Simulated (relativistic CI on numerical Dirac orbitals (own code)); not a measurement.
# Md XCIX: computed level list

These numbers are calculated, not measured: Dirac-Coulomb-Breit CI, KLI orbitals optimised for each configuration, a model potential for QED, unscaled Slater integrals (own radial code, finite nucleus).

CI space (outside the closed core 1s2): 2s, 2p, 3s, 3p, 3d, 4s, 4p, 4d, 4f, 5s, 5p, 5d, 5f, 5g. Levels of other configurations are missing.

The lowest level is 2s 2S_1/2, with 100 % of that term; Hund's rules for 2s give 2S with J = 1/2, in agreement.

```csv
No.,Configuration,Term,J,E (eV),%,Next component (%),Lifetime (s)
1,2s,2S,1/2,0.0,100,,
2,2p,2P°,1/2,326.2,100,,5.27e-11
3,2p,2P°,3/2,7012.6,100,,3.86e-15
4,3s,2S,1/2,23934.7,100,,6.07e-16
5,3p,2P°,1/2,24015.5,100,,2.92e-16
6,3p,2P°,3/2,26016.3,100,,6.96e-16
7,3d,2D,3/2,26024.9,100,,1.33e-16
8,3d,2D,5/2,26498.2,100,,1.62e-16
9,4s,2S,1/2,31969.3,100,,9.49e-16
10,4p,2P°,1/2,32000.6,100,,5.16e-16
11,4p,2P°,3/2,32831.8,100,,1.07e-15
12,4d,2D,3/2,32835.8,100,,3.01e-16
13,4f,2F°,5/2,33037.3,100,,6.82e-16
14,4d,2D,5/2,33037.7,100,,3.72e-16
15,4f,2F°,7/2,33132.1,100,,7.28e-16
16,5s,2S,1/2,35556.3,100,,1.58e-15
17,5p,2P°,1/2,35571.6,100,,9.05e-16
18,5p,2P°,3/2,35990.6,100,,1.75e-15
19,5d,2D,3/2,35992.7,100,,5.75e-16
20,5f,2F°,5/2,36096.0,100,,1.29e-15
21,5d,2D,5/2,36096.2,100,,7.13e-16
22,5g,2G,7/2,36144.8,100,,2.32e-15
23,5f,2F°,7/2,36144.9,100,,1.38e-15
24,5g,2G,9/2,36173.3,100,,2.39e-15
```

Energies count from the lowest computed level; ° marks odd parity; lifetimes are radiative, by E1, M1, E2, M2 decay to levels of this space only.

The mean weight of the leading LS term, summed over parents, in these 24 levels is 100 %, and that of the leading jj configuration (from the same eigenvectors) 100 %.

At this charge energies of transitions that change n are usually good to better than 1 %, and those within a shell (Δn = 0) to a few per cent.

The run behind this took 0.8 s of wall time on one thread (processor not recorded).
